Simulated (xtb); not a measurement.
Input for xtb:
```
$ xtb mol.xyz --gfn 0 --chrg 0 --uhf 0 --json

# file mol.xyz
2

N     -0.00000000    -0.00000000    -1.04207804
P      0.00000000     0.00000000     0.48630309
```

What does this run give for the partial charges in atom order, total energy?


```yaml
partial_charges_in_atom_order: N1 -0.18, P2 0.18
total_energy: -5.2846 Eh
```
